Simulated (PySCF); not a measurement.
A species of formula C6H14OSi has this rotational fingerprint, computed with PBE0/pcSseg-1 in PySCF (dipole) on a GFN2-xTB geometry, gas phase:

```
Rotational constants : A = 4606, B = 790.1, C = 708.0 MHz
Dipole components    : |μa| = 0.79 D, |μb| = 0.69 D, |μc| = 0.62 D
Inertial defect      : -35.56 u·Å²
κ                    : -0.96
```

Question: Which candidate fits, each taken in the one conformer that was computed?
A. `[CH3:1][C:2](=[O:3])[SiH2:4][C:5]([CH3:6])([CH3:7])[CH3:8]` with C1–C2–Si4–C5 106°
B. `[CH3:1][CH2:2]/[CH:3]=[CH:4]\[SiH2:5][CH2:6][O:7][CH3:8]` with C1–C2–C3–C4 -107°, C3–C4–Si5–C6 170°, C4–Si5–C6–O7 60°, Si5–C6–O7–C8 179°
C. `[CH3:1][O:2][C@@H:3]1[CH2:4][CH2:5][C@@H:6]([CH3:7])[SiH2:8]1` with C1–O2–C3–C4 -70°, O2–C3–C4–C5 -155°, C3–C4–C5–C6 51°, C4–C5–C6–C7 -165°, C5–C6–Si8–C3 14°
D. `[CH3:1][CH2:2][CH2:3][O:4][SiH2:5][CH:6]1[CH2:7][CH2:8]1` with C1–C2–C3–O4 -175°, C2–C3–O4–Si5 -67°, C3–O4–Si5–C6 -176°, O4–Si5–C6–C7 122°
E. `[CH3:1][O:2][CH2:3][C@H:4]1[CH2:5][CH2:6][SiH2:7][CH2:8]1` with C1–O2–C3–C4 -178°, O2–C3–C4–C5 66°, C3–C4–C5–C6 176°, C4–C5–C6–Si7 -39°, C5–C6–Si7–C8 14°, C6–Si7–C8–C4 13°

Answer: E. It is COC[C@H]1CC[SiH2]C1, a near-prolate asymmetric top, point group C1. The candidates at the same level (rigid rotor, commonest isotopes):

```json
{"SMILES": "CC(=O)[SiH2]C(C)(C)C", "A (MHz)": "2624", "B (MHz)": "1049", "C (MHz)": "1012", "μa (D)": "0.92", "μb (D)": "2.20", "μc (D)": "0.55", "Δ (u·Å²)": "-175.07", "point group": "C1", "rotor": "near-prolate asymmetric top"}
{"SMILES": "CC/C=C\\[SiH2]COC", "A (MHz)": "4935", "B (MHz)": "598.1", "C (MHz)": "565.9", "μa (D)": "0.13", "μb (D)": "0.17", "μc (D)": "0.95", "Δ (u·Å²)": "-54.41", "point group": "C1", "rotor": "near-prolate asymmetric top"}
{"SMILES": "CO[C@@H]1CC[C@@H](C)[SiH2]1", "A (MHz)": "3636", "B (MHz)": "1023", "C (MHz)": "849.5", "μa (D)": "0.08", "μb (D)": "1.29", "μc (D)": "0.52", "Δ (u·Å²)": "-38.06", "point group": "C1", "rotor": "asymmetric top"}
{"SMILES": "COC[C@H]1CC[SiH2]C1", "A (MHz)": "4606", "B (MHz)": "790.1", "C (MHz)": "708.0", "μa (D)": "0.79", "μb (D)": "0.69", "μc (D)": "0.62", "Δ (u·Å²)": "-35.56", "point group": "C1", "rotor": "near-prolate asymmetric top"}
{"SMILES": "CCCO[SiH2]C1CC1", "A (MHz)": "6796", "B (MHz)": "598.0", "C (MHz)": "582.4", "μa (D)": "0.69", "μb (D)": "0.12", "μc (D)": "0.16", "Δ (u·Å²)": "-51.77", "point group": "C1", "rotor": "near-prolate asymmetric top"}
```

`CC(=O)[SiH2]C(C)(C)C` has A 43 % too low; `CO[C@@H]1CC[C@@H](C)[SiH2]1` has B 29 % too high; `CC/C=C\[SiH2]COC` has B 24 % too low; `CCCO[SiH2]C1CC1` has A 48 % too high. No structure here is proved a minimum.

Cost: 5 timed runs behind this (PBE0/pcSseg-1 NMR shielding; inputs of 22 atoms) took 30 s to 2 min of wall time each (median 43 s), on one thread of Arm Neoverse N1 or Arm Neoverse V2 (where recorded). Some hosts were shared, so the times are rough.
